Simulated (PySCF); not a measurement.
C₆H₄F₂, SMILES [C@@H](C=C=CF)(C#C)F. Heavy atoms are numbered as in [CH:1]#[C:2][C@H:3]([F:4])[CH:5]=[C:6]=[CH:7][F:8]. Hydrogens are named by the atom that carries them.

Coordinates come from a PBE0-D3(BJ)/def2-SVP optimisation. The structure was generated by enumeration; whether it is a known compound was not checked. Other conformers were not sampled.

Method: PySCF with PBE/def2-TZVP.

ESP charges are fitted to the potential on shells at 1.4 to 2.0 van der Waals radii. Atomic charges (e), one atom of each kind:

```tsv
atom	IAO	Löwdin	meta-Löwdin	ESP fit
C1 (CH)	-0.21	-0.07	-0.18	-0.38
C2	-0.04	-0.08	-0.05	-0.07
C3 (CH)	0.17	-0.34	0.19	0.40
F4	-0.29	0.18	-0.28	-0.21
C5 (CH)	-0.16	-0.12	-0.13	-0.24
C6	-0.05	-0.07	-0.06	-0.02
C7 (CH)	0.10	-0.30	0.12	-0.06
F8	-0.24	0.20	-0.23	-0.10
H on C1	0.21	0.13	0.18	0.31
H on C3	0.17	0.17	0.14	0.06
H on C5	0.18	0.17	0.15	0.16
H on C7	0.17	0.14	0.14	0.16
```

Problem. Give the Mayer and Wiberg (Löwdin basis) orders of the bonds. (An estimate is asked for; the answer gives what the named calculation found.)

Solution. 
```csv
bond,Mayer,Wiberg
C1–C2,2.69,2.94
C2–C3,1.13,1.23
C3–F4,1.15,1.67
C3–C5,0.97,1.14
C5–C6,1.99,2.02
C6–C7,1.82,2.06
C7–F8,1.15,1.79
```
